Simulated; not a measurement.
An input meant for `CCCCCCCCCCCCCCCC[Si](Cl)(Cl)Cl` (charge 0, singlet; with a point charge).

```yaml
crystal:
  periodic: [false, false, false]
  atoms:
    - {symbol: C, position_ang: [-13.843517, 1.303531, 4.009125]}
    - {symbol: C, position_ang: [-13.522724, 0.149695, 1.377400]}
    - {symbol: C, position_ang: [-11.207454, 1.143555, -0.051151]}
    - {symbol: C, position_ang: [-10.865098, -0.025504, -2.678298]}
    - {symbol: C, position_ang: [-8.676470, 1.085849, -4.230656]}
    - {symbol: C, position_ang: [-6.036681, 0.866719, -3.038745]}
    - {symbol: C, position_ang: [-5.168539, -1.851481, -2.532240]}
    - {symbol: C, position_ang: [-2.516005, -2.078846, -1.377964]}
    - {symbol: C, position_ang: [-0.360663, -1.196853, -3.107925]}
    - {symbol: C, position_ang: [2.302796, -1.750281, -2.097821]}
    - {symbol: C, position_ang: [2.991026, -0.327203, 0.333165]}
    - {symbol: C, position_ang: [5.656593, -0.873479, 1.343683]}
    - {symbol: C, position_ang: [7.811667, 0.139509, -0.311864]}
    - {symbol: C, position_ang: [10.476614, -0.430668, 0.684120]}
    - {symbol: C, position_ang: [11.135431, 0.917120, 3.164261]}
    - {symbol: C, position_ang: [13.765996, 0.281566, 4.227966]}
    - {symbol: Si, position_ang: [16.566543, 1.487878, 2.424727]}
    - {symbol: Cl, position_ang: [19.756093, 1.275897, 4.686987]}
    - {symbol: Cl, position_ang: [16.001296, 5.230519, 1.409470]}
    - {symbol: Cl, position_ang: [17.305317, -0.550309, -0.841040]}
    - {symbol: H, position_ang: [-15.533991, 0.549117, 4.992523]}
    - {symbol: H, position_ang: [-12.177572, 0.907223, 5.222976]}
    - {symbol: H, position_ang: [-14.051892, 3.389552, 3.905834]}
    - {symbol: H, position_ang: [-15.248329, 0.513433, 0.229717]}
    - {symbol: H, position_ang: [-13.385327, -1.944064, 1.534909]}
    - {symbol: H, position_ang: [-11.349254, 3.237418, -0.234666]}
    - {symbol: H, position_ang: [-9.490909, 0.798142, 1.115868]}
    - {symbol: H, position_ang: [-12.646828, 0.219676, -3.767974]}
    - {symbol: H, position_ang: [-10.623205, -2.106162, -2.479827]}
    - {symbol: H, position_ang: [-9.077046, 3.116517, -4.604578]}
    - {symbol: H, position_ang: [-8.646534, 0.156119, -6.117302]}
    - {symbol: H, position_ang: [-4.663071, 1.816685, -4.312253]}
    - {symbol: H, position_ang: [-5.968458, 1.953763, -1.237698]}
    - {symbol: H, position_ang: [-5.241237, -2.946019, -4.331072]}
    - {symbol: H, position_ang: [-6.537475, -2.790417, -1.244212]}
    - {symbol: H, position_ang: [-2.469599, -1.005351, 0.430786]}
    - {symbol: H, position_ang: [-2.171378, -4.087188, -0.853918]}
    - {symbol: H, position_ang: [-0.583934, -2.127658, -4.981249]}
    - {symbol: H, position_ang: [-0.533835, 0.866992, -3.476310]}
    - {symbol: H, position_ang: [3.697699, -1.289382, -3.599458]}
    - {symbol: H, position_ang: [2.498150, -3.819955, -1.755657]}
    - {symbol: H, position_ang: [1.599052, -0.803762, 1.831534]}
    - {symbol: H, position_ang: [2.782733, 1.743194, 0.004305]}
    - {symbol: H, position_ang: [5.893285, -2.952948, 1.584161]}
    - {symbol: H, position_ang: [5.816392, -0.059366, 3.273740]}
    - {symbol: H, position_ang: [7.643875, -0.661738, -2.245467]}
    - {symbol: H, position_ang: [7.586615, 2.221010, -0.539924]}
    - {symbol: H, position_ang: [11.879796, 0.093258, -0.787468]}
    - {symbol: H, position_ang: [10.693786, -2.508661, 0.948289]}
    - {symbol: H, position_ang: [10.984671, 2.995751, 2.886987]}
    - {symbol: H, position_ang: [9.714526, 0.432368, 4.632463]}
    - {symbol: H, position_ang: [14.006417, 1.090241, 6.152927]}
    - {symbol: H, position_ang: [14.030637, -1.795005, 4.428796]}
basis:
  gaussian: {orbitals: def2-SVPD, fitting: {mean_field: def2-universal-jkfit}, point_charges: [{charge: 2.00, position_ang: [13.490, 0.578, 0.032]}]}
hamiltonian: {xc: {name: r2SCAN}, dispersion: d4}
scf: {omitted_lower_state_checks: [starts]}
```

```sh
$ dft run in.yaml --threads 2 --pin off --events-out ev --progress --plain --max-ram 22528MiB --backend cuda --devices 0, --max-vram 18GiB
```

It prints (some lines left out):

```
Functional definition: r2SCAN
2306 factors; integrals over basis functions are off by at most 5.6e-1 eV
mean field evaluation 1: about -59774.7647 eV, gradient 3.4e2 eV
mean field evaluation 2: about -37379.3727 eV, gradient 1.2e3 eV
mean field evaluation 4: about -51724.5126 eV, gradient 6.1e2 eV
mean field evaluation 8: about -61370.6023 eV, gradient 4.7e2 eV
mean field evaluation 16: about -62352.2513 eV, gradient 1.4e1 eV
mean field evaluation 32: about -62355.8573 eV, gradient 3.3e-1 eV
mean field -62355.85805874 eV, -2291.5355173400 hartree, gradient 6.0e-6 eV, S^2 0.000000; 0 other end points of the search recorded, 0 dependent functions left out
reference -62355.85812525 eV, -2291.5355197842 hartree; 97, 97 occupied and 592, 592 virtual orbitals, 2306 factors
Total energy: -62356.18217134 eV, -2291.5474282585 hartree
Checks for a lower state left out: starts
```

In this input the coordinates are in bohr but typed as ångström. The calculation finished and met its thresholds. The result belongs to that input, not to the species as meant.

Timing: the calculation behind this (53 atoms in its input) took 23 s (wall time) on one NVIDIA H100 GPU, with 2 threads of AMD EPYC 7R13. The host and GPU were shared with other jobs. The program was a development build.
